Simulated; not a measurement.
`CO[SiH2]CO` → `COC(O)[SiH3]`  (isomerisation)

Calculated with an electronic-structure code (gas phase, PBE0-D4/def2-TZVP geometries, no zero-point term in ΔE). CCSD(T)/CBS is the MP2 limit (def2-TZVPP, def2-QZVPP) plus CCSD(T) − MP2 in def2-TZVPP, frozen cores. Functionals use def2-TZVPP. B3LYP here is the variant with VWN-RPA as its local correlation; programs differ in this. HSE06 is defined as in plane-wave codes. One conformer a species, not always the lowest.

| level | ΔE (kJ/mol) | difference from CCSD(T)/CBS |
| --- | --- | --- |
| LDA (SPW92) | 118.1 | -19.7 |
| PBE-D4 | 125.0 | -12.8 |
| revPBE-D4 | 124.3 | -13.5 |
| BLYP-D4 | 130.6 | -7.2 |
| r2SCAN-D4 | 133.9 | -3.9 |
| B97M-V | 137.7 | -0.1 |
| PBE0-D4 | 130.4 | -7.4 |
| B3LYP-D4 | 135.0 | -2.8 |
| r2SCAN0-D4 | 136.6 | -1.2 |
| HSE06-D4 | 130.3 | -7.5 |
| BHLYP-D4 | 140.3 | 2.5 |
| CAM-B3LYP-D4 | 134.6 | -3.2 |
| ωB97M-V | 134.7 | -3.1 |
| B2PLYP | 136.9 | -0.9 |
| PBE-QIDH | 135.9 | -1.9 |
| PBE | 124.7 | -13.1 |
| revPBE | 126.2 | -11.6 |
| BLYP | 130.4 | -7.4 |
| PBE0 | 130.0 | -7.8 |
| B3LYP | 134.5 | -3.3 |
| r2SCANh | 135.0 | -2.8 |
| r2SCAN0 | 136.5 | -1.3 |
| BHLYP | 139.3 | 1.5 |
| CAM-B3LYP | 134.2 | -3.6 |
| LC-ωPBE | 133.4 | -4.4 |
| RPA@PBE/def2-TZVPP | 128.8 | -9.0 |
| HF/def2-SVP | 117.1 | -20.7 |
| MP2/def2-SVP | 114.2 | -23.6 |
| CCSD/def2-SVP | 109.1 | -28.7 |
| CCSD(T)/def2-SVP | 106.2 | -31.6 |
| HF/def2-TZVPP | 141.2 | 3.4 |
| MP2/def2-TZVPP | 140.2 | 2.4 |
| SCS-MP2/def2-TZVPP | 139.0 | 1.2 |
| CCSD/def2-TZVPP | 136.0 | -1.8 |
| CCSD(T)/def2-TZVPP | 133.5 | -4.3 |
| HF/def2-QZVPP | 142.7 | 4.9 |
| MP2/def2-QZVPP | 143.2 | 5.4 |
| SCS-MP2/def2-QZVPP | 142.1 | 4.3 |
| HF/CBS(def2) | 143.0 | 5.2 |
| CCSD/CBS(def2) | 140.3 | 2.5 |
| CCSD(T)/CBS | 137.8 | 0 |

Largest T1 diagnostic among the species: 0.012.

From BLYP to BHLYP (50 % exact exchange), in def2-TZVPP and without D4, ΔE moves by +8.9 kJ/mol. At CCSD(T), def2-SVP lies −31.6 kJ/mol from the extrapolated value and def2-TZVPP −4.3 kJ/mol.

CCSD(T)/CBS has its own doubt, a few kJ/mol and more with outer-core shells, so smaller differences from it don't rank the levels.

Wall times of runs on species here (13 atoms): revPBE-D4/def2-TZVPP single point (2 runs), 2.1 to 2.3 s each; PBE-D4/def2-TZVPP single point (2 runs), 2.4 to 2.8 s each; CAM-B3LYP-D4/def2-TZVPP single point (2 runs), 3.2 to 3.7 s each; CCSD(T)/def2-SVP single point (2 runs), 6 to 7.5 s each; MP2/def2-QZVPP single point (2 runs), 23 to 26 s each; CCSD(T)/def2-TZVPP single point (2 runs), 3.2 to 4.1 min each. They ran on 4 threads of Arm Neoverse V2. The hosts were shared, so the times are rough. The program was a development build.
